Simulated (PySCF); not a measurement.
How methods differ on the excitation energy of Po²⁺

Po²⁺ [Xe] 4f14 5d10 6s2 6p2 (3P) → Po²⁺ [Xe] 4f14 5d10 6s1 6p2 7s1 (5P), as a difference of total energies. All numbers are calculated (PySCF 2.14, a scalar-relativistic core potential, in aug-cc-pwCVDZ-PP with ECP60MDF (6s5p4d1f, 48 functions)). Correlated levels: valence and next inner shell: nothing frozen outside the core potential. The calculations carry no spin-orbit coupling.

```tsv
method	excitation energy (eV)
UHF	20.926
MP2 (valence and next inner shell)	22.678
SCS-MP2 (valence and next inner shell)	22.733
CCSD (valence and next inner shell)	22.346
CCSD(T) (valence and next inner shell)	22.382
```

Task: How much does correlation contribute at CCSD(T) (valence and next inner shell)?

Result: 22.382 − (20.926) = 1.456 eV, measured against UHF.

Spin-orbit coupling is strong in these open shells (close to jj coupling). The scalar numbers leave it out and a first-order estimate fails, so it can dominate the gap to the real levels.

The promoted electron is Rydberg-like, and one or two diffuse shells describe it only roughly, which tends to raise the upper state.
